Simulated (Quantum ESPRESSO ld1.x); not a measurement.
Results of a calculation; reference values are marked as such.
Species: Ti IV. Configuration: [Ar] 4s1 (not the ground configuration). Level of theory: Dirac Kohn-Sham, PBE, spin-unpolarised, spherical densities, point nucleus (ld1.x of Quantum ESPRESSO 7.5).

Normalised radial functions P(r) = r R(r) (large component), r in bohr:

```
   r/bohr * 2s1/2, o 3s1/2, + 3d5/2 (the largest magnitude, 1.81, reaches the edge; | marks zero, & curves that meet)
 0.002281                             +o*
 0.002947                             +o *
 0.003837                             +o *
 0.004957                             + o *
 0.006454                             + o  *
 0.008337                             + o   *
  0.01077                             +  o    *
  0.01402                             +   o    *
  0.01811                             +   o      *
  0.02359                             +    o      *
  0.03047                             +    o       *
  0.03967                             +    o       *
  0.05125                             +   o       *
   0.0662                             +  o    *
   0.0862                             +o*
   0.1114                        *  o |+
    0.145               *       o     |+
   0.1873       *             o       | +
   0.2419  *                 o        |   +
    0.315   *                   o     |     +
    0.407        *                    |o      +
   0.5299                *            |        o +
   0.6845                       *     |            + o
   0.8842                           * |             +  o
    1.151                             *            +o
    1.487                             *        o+
    1.937                             *   o  +
    2.502                             *o  +
    3.257                             & +
    4.208                             &
    5.436                             &
    7.078                             &
```

2s1/2: eigenvalue -580.33 eV, 1 radial node at r = 0.0942 bohr, <r> = 0.325 bohr, 90 % of the charge inside 0.505 bohr. 3s1/2: eigenvalue -102.39 eV, 2 radial nodes at r = 0.0913, 0.400 bohr, <r> = 0.978 bohr, 90 % of the charge inside 1.45 bohr. 3d5/2 (empty): eigenvalue -41.051 eV, 0 radial nodes, <r> = 1.18 bohr, 90 % of the charge inside 1.93 bohr.

Cost: the calculation behind this took 0.72 s (wall time) on one thread (processor not recorded).
